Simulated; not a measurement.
Cf+, 97 electrons, occupied as [Rn] 5f9 6d1 7s1 (not the ground configuration). Calculated with a radial shooting solver on a logarithmic mesh with Libxc functionals: scalar-relativistic Kohn-Sham, LDA (Slater exchange, Perdew-Wang correlation), spin-unpolarised, spherical densities, finite nucleus; Fermi nuclear charge, rms radius 5.84 fm (estimated from 0.836 A^(1/3) + 0.57 fm).

Radial electron density D(r) = 4 pi r^2 rho(r):

```
   r/bohr * D(r) (the largest magnitude, 196, reaches the edge; | marks zero)
 0.001328 |           *
 0.001546 |             *
 0.001814 |                *
 0.002129 |                   *
 0.002498 |                      *
 0.002931 |                          *
 0.003413 |                             *
 0.004005 |                                *
   0.0047 |                                   *
 0.005515 |                                      *
  0.00642 |                                       *
 0.007534 |                                        *
 0.008842 |                                       *
  0.01038 |                                      *
  0.01218 |                                    *
  0.01418 |                                   *
  0.01663 |                                   *
  0.01952 |                                    *
  0.02291 |                                        *
  0.02667 |                                              *
   0.0313 |                                                   *
  0.03673 |                                                      *
   0.0431 |                                                     *
  0.05058 |                                                 *
  0.05888 |                                             *
   0.0691 |                                           *
  0.08108 |                                              *
  0.09515 |                                                   *
   0.1108 |                                                     *
     0.13 |                                                *
   0.1525 |                                        *
    0.179 |                                  *
   0.2101 |                                  *
   0.2446 |                                      *
    0.287 |                                      *
   0.3368 |                              *
   0.3952 |                    *
   0.4601 |               *
     0.54 |             *
   0.6336 |            *
   0.7436 |           *
   0.8726 |        *
    1.016 |      *
    1.192 |    *
    1.399 |   *
    1.642 |  *
    1.911 | *
    2.243 |*
    2.632 |*
    3.089 *
    3.625 *
     4.22 *
    4.952 *
    5.811 *
    6.819 *
    7.939 *
    9.316 *
```

D(r) has 4 maxima, at r = 0.00753, 0.0385, 0.109, 0.263 bohr, and minima at 0.0156, 0.0680, 0.189 bohr, inside which lie 1.82, 10.73, 30.16 electrons.

Cost: the run behind this took 0.25 s of wall time on one thread (processor not recorded).
